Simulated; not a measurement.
Computed with an electronic-structure code on PBE0-D4/def2-TZVP structures; ΔE is electronic, products minus reactants. CCSD(T)/CBS adds triple-zeta CCSD(T) − MP2 to the extrapolated MP2 energy (def2 sets, frozen cores). This one scheme is used for every species. Each species was taken in one conformer, which may not be the lowest. Close contacts that the SMILES don't draw, and that count in the energies: S···B 2.15 Å in `BCC(F)S`.

Reaction (ligand exchange at a B–C bond): `BCC(F)S` + `N#CO` → `BOC#N` + `CC(F)S`

```json
{"species": "`BCC(F)S`", "CCSD(T)/CBS(def2) energy (Eh)": "-602.05001"}
{"species": "`N#CO`", "CCSD(T)/CBS(def2) energy (Eh)": "-168.48100"}
{"species": "`BOC#N`", "CCSD(T)/CBS(def2) energy (Eh)": "-193.90056"}
{"species": "`CC(F)S`", "CCSD(T)/CBS(def2) energy (Eh)": "-576.67585"}
```

(1) Work out ΔE.

Largest T1 diagnostic among the species: 0.016.

Answers

(1) ΔE = (-193.90056) + (-576.67585) − (-602.05001) − (-168.48100) = -0.04540 Eh = -28.5 kcal/mol.

From PBE to PBE0 (25 % exact exchange), in def2-TZVPP and without D4, ΔE moves by −1.6 kcal/mol. The D4 term adds +1.6 kcal/mol with B3LYP and +0.8 kcal/mol with PBE0; it sums over pairs of atoms, weighted by their polarisabilities, and B3LYP, whose exchange is more repulsive, gets the larger term. In def2-TZVPP, CCSD(T) changes the Hartree–Fock value by +13.4 kcal/mol (the triples alone add +2.0 kcal/mol) and MP2 changes it by +14.7 kcal/mol.

B3LYP here is the variant with VWN-RPA as its local correlation; programs differ in this.

Wall times of runs on species here (4 to 11 atoms): PBE0-D4/def2-TZVPP single point (4 runs), 1.6 to 7 s each; CCSD(T)/def2-TZVPP single point (4 runs), 6.6 s to 2.6 min each. They ran on 2 to 4 threads of various AMD EPYC, Arm Neoverse and Intel Xeon processors. The hosts were shared, so the times are rough. The program was a development build.
